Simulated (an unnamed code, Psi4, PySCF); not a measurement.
C5H9NO, charge +1, doublet (typed; the unrestricted solution is spin-contaminated), at a GFN2-xTB geometry (a state made from the parent by changing its charge; the spin is typed, not shown lowest). Base run: CCSD(T)/STO-3G (PySCF).

Here is a job for PySCF.
```python
from pyscf import gto, scf, cc

mol = gto.M(
    atom='''
C     2.08290251   -0.15773836    0.01506926
N     0.71310419    0.16101625   -0.05748051
C     0.15602674    1.20233856   -0.82941083
C    -1.35453176    0.98002381   -0.83561479
C    -1.60167369   -0.11405323    0.19573197
C    -0.25587254   -0.68109197    0.53584027
O     0.04927917   -1.63159654    1.18746586
H     2.70299919    0.73037302   -0.11236168
H     2.37245598   -0.87291823   -0.77098774
H     2.27762806   -0.66757728    0.96513872
H     0.59395564    1.24007247   -1.83703516
H     0.41594103    2.17568508   -0.37720793
H    -1.90850096    1.89099173   -0.60556424
H    -1.68257862    0.66808200   -1.83045620
H    -2.03019542    0.27501777    1.12557977
H    -2.28877504   -0.89094107   -0.14416402
''',
    basis='sto-3g',
    charge=1,
    spin=1,
    verbose=4,
)

mf = scf.UHF(mol)
mf.kernel()

mycc = cc.CCSD(mf)
mycc.kernel()
et = mycc.ccsd_t()
print('E(CCSD(T)) = %.10f' % (mycc.e_tot + et))
```

The same geometry, method and basis name were run in the unnamed code and Psi4 and PySCF, at each program's defaults and at the settings that a row names. The base is PySCF at its defaults. Differences at the defaults can come from grids, fitting, cores and function types together.

```csv
code and settings,ΔE vs base (mEh),basis functions,E (Eh),SCF cycles
"PySCF, defaults (exact integrals, spherical functions, all electrons correlated)",0.000,44,-320.12335,18
"Psi4, defaults (exact integrals, spherical functions, all electrons correlated)",0.000,44,-320.12335,21
"unnamed code, defaults (factorised integrals, spherical functions, frozen core)",2.569,44,-320.12078,-
"PySCF, frozen core",2.526,44,-320.12082,18
"Psi4, exact integrals, spherical functions, frozen core",2.525,44,-320.12082,21
"unnamed code, high accuracy, frozen core",2.526,44,-320.12082,-
```

Open shells are given as the SCF converged; they aren't shown to be the lowest states, and a large step between rows can be another state.
